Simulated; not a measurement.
A set of 12 reactions (substitution), with CCSD(T)/CBS values in kJ/mol:

| reaction | ΔE |
| --- | --- |
| `FC(F)Cl` + `BCO` → `BCOC(F)F` + HCl | -41.2 |
| `CC(F)(F)CC(F)F` + `C[O][GeH]([OH])[Cl]` → `C[O][GeH]([Cl])[O]C` + `FC(F)CC(F)F` | 81.2 |
| `C[SiH2][Te]B(O)O` + `[CH3][GeH2][SH]` → `C[S][GeH2][CH3]` + `OB(O)[Te][SiH3]` | 59.5 |
| `CC(C)[NH][AlH2]` + `F[Si](F)(F)S` → `CS[Si](F)(F)F` + `CC[NH][AlH2]` | 22.6 |
| `COCCCF` + `CC(O)F` → `CC(F)OCCF` + `COC` | 52.9 |
| `CCI` + `BN[SiH2]Cl` → `BN(C)[SiH2]Cl` + `CI` | 37.0 |
| `C#[C][AlH][CH2]C` + CH₃OH → `C#COC` + `C[CH2][AlH2]` | 156.9 |
| `CC[Te]C` + `[F][Ti]([F])([SH])[Cl]` → `C[S][Ti]([F])([F])[Cl]` + `C[Te]C` | 2.7 |
| `CC[Te]C` + `O=C(O)O` → `COC(=O)O` + `CC[TeH]` | 54.6 |
| `CC(C)S(C)(=O)=O` + `N[Si](O)(F)F` → `CO[Si](N)(F)F` + `CCS(C)(=O)=O` | 65.9 |
| `CN[SiH2]CN` + `[OH][Hf]([Cl])([Cl])[Cl]` → `C[O][Hf]([Cl])([Cl])[Cl]` + `NC[SiH2]N` | -1.6 |
| `CSc1ccccc1` + `O[SiH](F)[SeH]` → `CO[SiH](F)[SeH]` + `Sc1ccccc1` | 58.8 |

Calculated with an electronic-structure code (gas phase, PBE0-D4/def2-TZVP geometries, no zero-point term in ΔE). CCSD(T)/CBS is the MP2 limit (def2-TZVPP, def2-QZVPP) plus CCSD(T) − MP2 in def2-TZVPP, frozen cores. This one scheme is used for every species. DFT in def2-TZVPP. Elements past krypton have def2 core potentials. For Ge, Hf, I, Se, Te, Ti outer-core shells are correlated without core-valence functions, which leaves a few kJ/mol of doubt a bond. Scalar relativity is left out up to krypton. Each species was taken in one conformer, which may not be the lowest. Close contacts that the SMILES don't draw, and that count in the energies: O···B 1.68 Å in `BCO`.

**Question.** Give the mean, mean absolute and largest difference (level minus CCSD(T)/CBS, kJ/mol) for: PBE-D4, ωB97X-V, ωB97M-V, PBE, HF/def2-TZVPP, MP2/def2-TZVPP, SCS-MP2/def2-TZVPP, CCSD/def2-TZVPP, CCSD(T)/def2-TZVPP, MP2/def2-QZVPP, SCS-MP2/def2-QZVPP, HF/CBS(def2), MP2/CBS(def2), CCSD/CBS(def2). (An estimate is asked.)

**Answer.** Computed: 
| level | mean | mean absolute | largest |
| --- | --- | --- | --- |
| PBE-D4 | -4.0 | 6.9 | -25.1 |
| ωB97X-V | -5.1 | 5.3 | -18.3 |
| ωB97M-V | -2.3 | 3.1 | -12.3 |
| PBE | -4.4 | 7.5 | -25.8 |
| HF/def2-TZVPP | -11.2 | 13.5 | -40.8 |
| MP2/def2-TZVPP | 2.4 | 2.9 | 6.5 |
| SCS-MP2/def2-TZVPP | -1.5 | 2.1 | -5.4 |
| CCSD/def2-TZVPP | -2.5 | 4.2 | -8.6 |
| CCSD(T)/def2-TZVPP | -1.8 | 2.7 | -5.9 |
| MP2/def2-QZVPP | 3.3 | 3.5 | 7.0 |
| SCS-MP2/def2-QZVPP | -0.5 | 1.0 | -3.5 |
| HF/CBS(def2) | -11.4 | 13.7 | -41.3 |
| MP2/CBS(def2) | 4.1 | 4.4 | 9.5 |
| CCSD/CBS(def2) | -0.7 | 1.8 | -6.8 |

The largest T1 diagnostic in the set is 0.025, for `[F][Ti]([F])([SH])[Cl]` (customary mark 0.02).

CCSD(T)/CBS is a level of theory with its own doubt, and the functionals carry their triple-zeta basis error, so these figures describe this set and don't rank the functionals.

Wall times of runs on species here (2 to 17 atoms): PBE-D4/def2-TZVPP single point (47 runs), 0.25 to 14 s each on 2 to 8 threads, plus one NVIDIA H100 GPU for 9 of the runs; B97M-V/def2-TZVPP single point (39 runs), 0.7 to 28 s each on 2 to 8 threads, plus one NVIDIA H100 GPU for 4 of the runs; PBE0-D4/def2-TZVP relaxation (47 runs), 0.65 to 92 s each on 2 to 8 threads, plus one NVIDIA H100 GPU for 10 of the runs; PBE0-D4/def2-TZVP vibrational analysis (36 runs), 1.5 s to 4.3 min each on 2 to 8 threads, plus one NVIDIA H100 GPU for 3 of the runs. They ran on various AMD EPYC, Arm Neoverse and Intel Xeon processors (where recorded). Some hosts and some GPUs were shared with other jobs. The program was a development build.
